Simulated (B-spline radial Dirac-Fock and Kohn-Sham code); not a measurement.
**Elastic scattering of 164 eV electrons by the free roentgenium atom**

The computed values come from an atomic code on a B-spline grid: relativistic (Dirac) partial waves in the static field of the Dirac-Fock atom with Furness-McCarthy exchange, without polarisation or absorption potentials. Below a few hundred eV the neglected polarisation potential matters, most of all at small angles.

| θ (°) | dσ/dΩ (Å²/sr) | Sherman function |
| --- | --- | --- |
| 0 | 17.1 | 0.000 |
| 10 | 10.3 | 0.020 |
| 20 | 2.69 | 0.061 |
| 30 | 0.392 | 0.107 |
| 40 | 0.0131 | 0.049 |
| 50 | 0.115 | 0.271 |
| 60 | 0.142 | 0.320 |
| 70 | 0.0354 | 0.062 |
| 80 | 0.0947 | -0.641 |
| 90 | 0.257 | -0.344 |
| 100 | 0.198 | -0.326 |
| 110 | 0.0340 | -0.399 |
| 120 | 0.129 | 0.275 |
| 130 | 0.335 | 0.180 |
| 140 | 0.216 | 0.215 |
| 150 | 0.00550 | -0.193 |
| 160 | 0.449 | -0.103 |
| 170 | 1.51 | -0.031 |
| 180 | 2.10 | 0.000 |

Question: What integrated cross sections go with this distribution?

Answer: The total elastic cross section is 5.43 Å², the first transport cross section 2.80 Å² and the second, weighted with (3/2) sin²θ, 2.09 Å². The mean deflection is ⟨1 − cos θ⟩ = 0.516, and 27 % of the collisions scatter beyond 90°.

On this grid of angles the cross section has minima near 40°, 70°, 110°, 150°, from interference among the few low partial waves with large phase shifts.

Phase shifts modulo π (rad) for κ = −1 to −5: 0.391, 0.713, 1.062, 0.888, -0.464.
